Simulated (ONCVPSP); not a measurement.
**PBE ONCV dataset for uranium (U), scalar-relativistic all-electron reference.**

ONCVPSP 4.0.1 was run on this input:

```
# ATOM AND REFERENCE CONFIGURATION
# atsym  z   nc   nv     iexc    psfile
  U 92.00   13    5        4      upf
#
#   n    l    f
    1    0    2.00
    2    0    2.00
    2    1    6.00
    3    0    2.00
    3    1    6.00
    3    2   10.00
    4    0    2.00
    4    1    6.00
    4    2   10.00
    4    3   14.00
    5    0    2.00
    5    1    6.00
    5    2   10.00
    5    3    3.00
    6    0    2.00
    6    1    6.00
    6    2    1.00
    7    0    1.00
#
# PSEUDOPOTENTIAL AND OPTIMIZATION
# lmax
    3
#
#   l,   rc,      ep,       ncon, nbas, qcut
    0    2.80    0.00    4    7    3.30
    1    2.75    0.00    5    9    4.30
    2    4.00    0.00    3    7    3.50
    3    2.00    0.00    4    8    9.20
#
# LOCAL POTENTIAL
# lloc, lpopt,  rc(5),   dvloc0
    4    5    1.50    3.00
#
# VANDERBILT-KLEINMAN-BYLANDER PROJECTORs
# l, nproj, debl
    0    2    3.20
    1    1    2.40
    2    1    3.20
    3    1    0.50
#
# MODEL CORE CHARGE
# icmod, fcfact, rcfact
    0    0.00    0.00
#
# LOG DERIVATIVE ANALYSIS
# epsh1, epsh2, depsh
   -3.00    5.00    0.02
#
# OUTPUT GRID
# rlmax, drl
    6.00    0.01
#
# TEST CONFIGURATIONS
# ncnf
    4
# nvcnf
#   n    l    f
    5
    5    3    3.00
    6    0    2.00
    6    1    6.00
    6    2    1.00
    7    0    2.00
#
    5
    5    3    3.00
    6    0    2.00
    6    1    6.00
    6    2    1.00
    7    0    0.00
#
    5
    5    3    3.00
    6    0    2.00
    6    1    6.00
    6    2    0.00
    7    0    0.00
#
    6
    5    3    3.00
    6    0    2.00
    6    1    6.00
    6    2    0.00
    7    0    2.00
    7    1    1.00
#
```

Command:

```bash
oncvpsp.x < U.dat > U.out
```

Resulting log (shortened: citation, most of the input echo, consistency checks and plot data are left out):

```
ONCVPSP  (Optimized Norm-Conservinng Vanderbilt PSeudopotential)
scalar-relativistic version 4.0.1

#   n    l    f        energy (Ha)
    1    0    2.00    -4.2672210E+03
    2    0    2.00    -7.9803478E+02
    2    1    6.00    -6.6254008E+02
    3    0    2.00    -2.0165515E+02
    3    1    6.00    -1.6406368E+02
    3    2   10.00    -1.3157642E+02
    4    0    2.00    -5.1556459E+01
    4    1    6.00    -3.9284301E+01
    4    2   10.00    -2.6972005E+01
    4    3   14.00    -1.3921718E+01
    5    0    2.00    -1.1625276E+01
    5    1    6.00    -7.8374421E+00
    5    2   10.00    -3.8597855E+00
    5    3    3.00    -3.4461621E-01
    6    0    2.00    -1.9820912E+00
    6    1    6.00    -1.0771793E+00
    6    2    1.00    -2.8935521E-01
    7    0    1.00    -3.4140755E-01

Reference configufation results
  iterations    22
  all-electron total energy (Ha)   -2.79788149D+04

Begin loop to  construct optimized pseudo wave functions
and semi-local pseudopoentials for all angular momenta

Calculating optimized projector #   1

 for l=   0

    Fraction of norm inside rc  0.989621
    Optimizing pswf for qcut=   3.30 a_B^-1,  ecut=   5.44 Ha
    Residual kinetic energy error=  5.20D-05 Ha

    Energy error per electron        Cutoff
         Ha          eV             Ha
         0.01000     0.27211        2.33
         0.00100     0.02721        3.25
         0.00010     0.00272        4.27
         0.00001     0.00027       14.87

Calculating optimized projector #   2

 for l=   0

    Fraction of norm inside rc  0.201670
    Optimizing pswf for qcut=   3.30 a_B^-1,  ecut=   5.44 Ha
    Residual kinetic energy error=  5.61D-04 Ha

    Energy error per electron        Cutoff
         Ha          eV             Ha
         0.01000     0.27211        2.13
         0.00100     0.02721        4.16
         0.00010     0.00272       16.21
         0.00001     0.00027       21.92

Calculating optimized projector #   1

 for l=   1

    Fraction of norm inside rc  0.926042
    Optimizing pswf for qcut=   4.30 a_B^-1,  ecut=   9.25 Ha
    Residual kinetic energy error=  7.00D-05 Ha

    Energy error per electron        Cutoff
         Ha          eV             Ha
         0.01000     0.27211        3.41
         0.00100     0.02721        4.78
         0.00010     0.00272        9.04
         0.00001     0.00027       30.96

Calculating optimized projector #   1

 for l=   2

    Fraction of norm inside rc  0.831975
    Optimizing pswf for qcut=   3.50 a_B^-1,  ecut=   6.13 Ha
    Residual kinetic energy error=  8.42D-07 Ha

    Energy error per electron        Cutoff
         Ha          eV             Ha
         0.01000     0.27211        3.08
         0.00100     0.02721        4.03
         0.00010     0.00272        4.82
         0.00001     0.00027        5.43

Calculating optimized projector #   1

 for l=   3

    Fraction of norm inside rc  0.814610
    Optimizing pswf for qcut=   9.20 a_B^-1,  ecut=  42.34 Ha
    Residual kinetic energy error=  2.83D-07 Ha

    Energy error per electron        Cutoff
         Ha          eV             Ha
         0.01000     0.27211       26.44
         0.00100     0.02721       31.40
         0.00010     0.00272       35.24
         0.00001     0.00027       38.11

Construct Vanderbilt / Kleinmman-Bylander projectors

B matrix Hermiticity error, ll=   0
   1   2    1.7500E-04

  Orthonormal projector coefficients  5.6483E+00  1.0056E+00

Pseudoatom total energy  -51.488803

Diagnostic tests using Vanderbilt-Kleinman-Bylander pseudopotentials
  1 or more projectors used as specified by nproj input data

   l    rcore       rmatch      e in        delta e   norm test  slope test

   0   2.8063497   2.8915565  -1.9820912   0.0000005   1.0001334   1.0001199
   0   2.8063497   2.8915565  -0.3414075   0.0000003   1.0000286   1.0000237

   1   2.7564355   2.8401269  -1.0771793  -0.0000003   0.9999986   0.9999993

   2   4.0180989   4.1400971  -0.2893552  -0.0000043   0.9999937   0.9999771

   3   2.0074968   2.0684487  -0.3446162   0.0000003   1.0000011   1.0000007

 Testing for bound ghosts
   n   l    E NL Schr. Eq   E Basis Diag.   E Cutoff

   1   0       -1.982091       -1.982044     24.39
   2   0       -0.341407       -0.339164     24.39

   2   1       -1.077180       -1.077174     40.08

   3   2       -0.289360       -0.289322     11.46

   4   3       -0.344616       -0.344064     73.59

 Testing for highly-localized positive-energy ghosts
       l    <radius>/rc     E Basis Diag.   E Cutoff

       0        0.440740        0.383305     24.39  WARNING - GHOST(+)

Test configuration 0

   n   l     f        eae           eps        diff
   1   0  2.0000-4267.22104313
   2   0  2.0000 -798.03478132
   2   1  6.0000 -662.54008018
   3   0  2.0000 -201.65515105
   3   1  6.0000 -164.06368288
   3   2 10.0000 -131.57642469
   4   0  2.0000  -51.55645930
   4   1  6.0000  -39.28430099
   4   2 10.0000  -26.97200460
   4   3 14.0000  -13.92171809
   5   0  2.0000  -11.62527633
   5   1  6.0000   -7.83744214
   5   2 10.0000   -3.85978547
   5   3  3.0000   -0.34461621   -0.34461588    3.37D-07
   6   0  2.0000   -1.98209116   -1.98209065    5.16D-07
   6   1  6.0000   -1.07717929   -1.07717960   -3.10D-07
   6   2  1.0000   -0.28935521   -0.28935955   -4.35D-06
   7   0  1.0000   -0.34140755   -0.34140728    2.69D-07

    Total energies and differences
      AE_ref= -2.79788149D+04  AE_tst= -2.79788149D+04  dif=  0.00D+00
      PS_ref= -5.14888033D+01  PS_tst= -5.14888033D+01  dif= -7.11D-15
      PSP excitation error=  7.11D-15

Test configuration 1

   n   l     f        eae           eps        diff
   1   0  2.0000-4266.99739060
   2   0  2.0000 -797.81210092
   2   1  6.0000 -662.31737987
   3   0  2.0000 -201.43285150
   3   1  6.0000 -163.84138161
   3   2 10.0000 -131.35414117
   4   0  2.0000  -51.33406810
   4   1  6.0000  -39.06190904
   4   2 10.0000  -26.74963220
   4   3 14.0000  -13.69938642
   5   0  2.0000  -11.40296255
   5   1  6.0000   -7.61509105
   5   2 10.0000   -3.63739644
   5   3  3.0000   -0.12281280   -0.12202777    7.85D-04
   6   0  2.0000   -1.75877753   -1.75789371    8.84D-04
   6   1  6.0000   -0.85401921   -0.85393985    7.94D-05
   6   2  1.0000   -0.08546533   -0.08565811   -1.93D-04
   7   0  2.0000   -0.15559177   -0.15551596    7.58D-05

    Total energies and differences
      AE_ref= -2.79788149D+04  AE_tst= -2.79790613D+04  dif= -2.46D-01
      PS_ref= -5.14888033D+01  PS_tst= -5.17353483D+01  dif= -2.47D-01
      PSP excitation error=  8.94D-05

Test configuration 2

   n   l     f        eae           eps        diff
   1   0  2.0000-4267.48099150
   2   0  2.0000 -798.29341720
   2   1  6.0000 -662.79873955
   3   0  2.0000 -201.91315867
   3   1  6.0000 -164.32168918
   3   2 10.0000 -131.83442462
   4   0  2.0000  -51.81452513
   4   1  6.0000  -39.54235726
   4   2 10.0000  -27.23002865
   4   3 14.0000  -14.17967858
   5   0  2.0000  -11.88304480
   5   1  6.0000   -8.09520317
   5   2 10.0000   -4.11751043
   5   3  3.0000   -0.60026365   -0.60149983   -1.24D-03
   6   0  2.0000   -2.24016461   -2.24144860   -1.28D-03
   6   1  6.0000   -1.33317638   -1.33338360   -2.07D-04
   6   2  1.0000   -0.52111479   -0.52060865    5.06D-04

    Total energies and differences
      AE_ref= -2.79788149D+04  AE_tst= -2.79783721D+04  dif=  4.43D-01
      PS_ref= -5.14888033D+01  PS_tst= -5.10456925D+01  dif=  4.43D-01
      PSP excitation error= -3.56D-04

Test configuration 3

   n   l     f        eae           eps        diff
   1   0  2.0000-4267.83523048
   2   0  2.0000 -798.64864824
   2   1  6.0000 -663.15400543
   3   0  2.0000 -202.26631960
   3   1  6.0000 -164.67481862
   3   2 10.0000 -132.18786872
   4   0  2.0000  -52.16714826
   4   1  6.0000  -39.89494555
   4   2 10.0000  -27.58261465
   4   3 14.0000  -14.53207999
   5   0  2.0000  -12.23445595
   5   1  6.0000   -8.44657538
   5   2 10.0000   -4.46929413
   5   3  3.0000   -0.94507868   -0.94209919    2.98D-03
   6   0  2.0000   -2.59001850   -2.58471997    5.30D-03
   6   1  6.0000   -1.67247671   -1.66953167    2.95D-03

    Total energies and differences
      AE_ref= -2.79788149D+04  AE_tst= -2.79777053D+04  dif=  1.11D+00
      PS_ref= -5.14888033D+01  PS_tst= -5.03803871D+01  dif=  1.11D+00
      PSP excitation error=  1.18D-03

Test configuration 4

   n   l     f        eae           eps        diff
   1   0  2.0000-4267.08626848
   2   0  2.0000 -797.90237580
   2   1  6.0000 -662.40764772
   3   0  2.0000 -201.52212405
   3   1  6.0000 -163.93063803
   3   2 10.0000 -131.44360513
   4   0  2.0000  -51.42324864
   4   1  6.0000  -39.15111010
   4   2 10.0000  -26.83886988
   4   3 14.0000  -13.78851933
   5   0  2.0000  -11.49213075
   5   1  6.0000   -7.70445964
   5   2 10.0000   -3.72754006
   5   3  3.0000   -0.21096210   -0.19931291    1.16D-02
   6   0  2.0000   -1.85090677   -1.83606031    1.48D-02
   6   1  6.0000   -0.94132370   -0.93181186    9.51D-03
   7   0  2.0000   -0.20150510   -0.19699461    4.51D-03
   7   1  1.0000   -0.07196146   -0.07499482   -3.03D-03

    Total energies and differences
      AE_ref= -2.79788149D+04  AE_tst= -2.79790028D+04  dif= -1.88D-01
      PS_ref= -5.14888033D+01  PS_tst= -5.16827926D+01  dif= -1.94D-01
      PSP excitation error=  6.11D-03
```

The run took about 4.1 s on one core of a shared server CPU.
